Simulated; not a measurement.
Results of a calculation; reference values are marked as such.
The silicon ion Si2+, 12 electrons, occupied as [Ne] 3s1 3p1 (not the ground configuration). Code: a radial shooting solver on a logarithmic mesh with Libxc functionals. Model: scalar-relativistic Kohn-Sham, B86b exchange with PBE correlation, spin-polarised, spherical densities, point nucleus; open shells are filled with parallel spins first.

Unscreened Slater integrals over Kohn-Sham orbitals (eV). They are taken over the spin-up orbitals. Empty in this configuration: 3d.

F0(3p,3p): 11.255
F2(3p,3p): 5.8105
F0(3p,3s): 11.913
G1(3p,3s): 7.9629
F0(3p,2p): 15.191
F2(3p,2p): 2.5449
G0(3p,2p): 1.0715
G2(3p,2p): 1.0413
F0(3p,2s): 15.055
G1(3p,2s): 0.83755
F0(3p,3d): 9.7074
F2(3p,3d): 4.7761
G1(3p,3d): 5.9896
G3(3p,3d): 3.6279
F0(3s,3s): 12.717
F0(3s,2p): 16.784
G1(3s,2p): 1.2532
F0(3s,2s): 16.679
G0(3s,2s): 0.99442
F0(3s,3d): 10.125
G2(3s,3d): 4.3699
F0(2p,2p): 46.710
F2(2p,2p): 21.413
F0(2p,2s): 44.781
G1(2p,2s): 26.728
F0(2p,3d): 11.542
F2(2p,3d): 1.3006
G1(2p,3d): 0.64070
G3(2p,3d): 0.35688
F0(2s,2s): 43.539
F0(2s,3d): 11.542
G2(2s,3d): 0.47099
F0(3d,3d): 8.6739
F2(3d,3d): 4.3636
F4(3d,3d): 2.7967

Derived for the open shells (J is the average intra-shell exchange parameter used in DFT+U). 3p: J = F2/5 = 1.162 eV.

Time and hardware: the calculation behind this took 0.12 s (wall time) on one thread (processor not recorded).
